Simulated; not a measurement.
Species: Fe3+. Configuration: [Ar] 3d5.

All-electron calculation, Dirac Kohn-Sham, AM05, spin-unpolarised, spherical densities, finite nucleus; open shells are shared between the two j in proportion to 2j + 1; Fermi nuclear charge, rms radius 3.7377 fm. Program: a radial shooting solver on a logarithmic mesh with Libxc functionals.

Energy parts (hartree):
total: -1268.19694
kinetic: 1285.43945
electron-nucleus: -3006.06042
Hartree: 504.88591
exchange-correlation: -52.46188

Orbitals (lengths in bohr, moments of r in powers of bohr):
[
 {"orbital": "1s1/2", "occ.": "2", "eigenvalue (hartree)": "-258.0133", "<1/r>": "25.94"},
 {"orbital": "2s1/2", "occ.": "2", "eigenvalue (hartree)": "-31.45564", "<1/r>": "5.571"},
 {"orbital": "2p1/2", "occ.": "2", "eigenvalue (hartree)": "-27.33753", "<1/r>": "5.521"},
 {"orbital": "2p3/2", "occ.": "4", "eigenvalue (hartree)": "-26.88024", "<1/r>": "5.423"},
 {"orbital": "3s1/2", "occ.": "2", "eigenvalue (hartree)": "-4.80168", "<1/r>": "1.763"},
 {"orbital": "3p1/2", "occ.": "2", "eigenvalue (hartree)": "-3.59297", "<1/r>": "1.642"},
 {"orbital": "3p3/2", "occ.": "4", "eigenvalue (hartree)": "-3.53478", "<1/r>": "1.620"},
 {"orbital": "3d3/2", "occ.": "2", "eigenvalue (hartree)": "-1.59098", "<1/r>": "1.317"},
 {"orbital": "3d5/2", "occ.": "3", "eigenvalue (hartree)": "-1.58441", "<1/r>": "1.312"}
]

The highest occupied level is 3d5/2 at -43.114 eV. The density falls to 0.001 e/bohr^3 at r = 2.74 bohr.

Run on one thread of a shared host, so times are rough (Arm Neoverse N1): 0.11 s of CPU time, 0.11 s wall, 15 iterations on 2189 mesh points.
